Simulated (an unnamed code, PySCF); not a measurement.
C₂H₅FO₂Si, SMILES C[Si@H](F)C(=O)O.

Geometry optimised at PBE-D3(BJ)/def2-SVP. The structure was generated by enumeration; whether it is a known compound was not checked. The values are those of a single conformer.

Vertical ionisation energy (IE) and electron affinity (EA) in eV. Rows of orbital energies are one-electron estimates. Where ΔSCF, EOM or ADC give a negative EA the extra electron is unbound and the value depends on the basis.

| level | IE | EA |
|---|---|---|
| −ε(HOMO), −ε(LUMO), r2SCAN/def2-TZVP (PySCF) | 6.82 | 1.84 |
| −ε(HOMO), −ε(LUMO), PBE/def2-TZVP (PySCF) | 6.53 | 2.02 |
| ΔSCF, PBE0/def2-SVPD (unnamed code), final states of multiplicity 2 and 2 | 10.39 | -0.77 |
| ΔSCF, PBE/def2-SVPD (unnamed code), final states of multiplicity 2 and 2 | 10.05 | -0.65 |

What vertical singlet–triplet gap does ΔSCF give with PBE0/def2-SVPD (unnamed code) and with PBE/def2-SVPD (unnamed code)? (An estimate is asked for; the answer gives what the named calculation found.)

4.24 and 4.24 eV (triplet above singlet where positive).
